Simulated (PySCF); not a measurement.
BMe2(vinyl), C₄H₉B.
Geometry (PBE0-D3(BJ)/def2-SVP, Å), atoms numbered from 1 in this order:
```
atom  x, y, z in Å
B1     0.284    0.166    0.055
C2     1.822    0.357    0.332
H3     2.016   -0.048    1.345
H4     2.169    1.401    0.331
H5     2.455   -0.239   -0.346
C6    -0.681    1.404    0.163
H7    -0.482    1.967    1.090
H8    -1.758    1.195    0.103
H9    -0.427    2.103   -0.656
C10   -0.231   -1.270   -0.298
C11   -1.521   -1.578   -0.505
H12    0.496   -2.090   -0.385
H13   -2.308   -0.819   -0.435
H14   -1.855   -2.593   -0.751
```

Computed at PBE0/pcSseg-1 (PySCF, non-relativistic), with Q(11B) = 0.04059 b: B1, 11B (I = 3/2): χzz = 5.364 MHz, η = 0.039.

**Question.** Where would the pure quadrupole (NQR) lines of 11B at B1 fall for the rigid, isolated species?

**Answer.** From ν = (|χ|/2)√(1 + η²/3): ν = 2.683 MHz (boron bonded to 3 C).

In a crystal, neighbours and librations shift these lines. These gradients aren't converged with respect to the basis.

One conformer stands for the species.

The PBE0/pcSseg-1 NMR shielding run behind this (14 atoms in its input) needed 21 s of wall time on one thread of Intel Xeon at 2.7 GHz, with a peak memory of 0.66 GiB. The host was shared with other jobs.
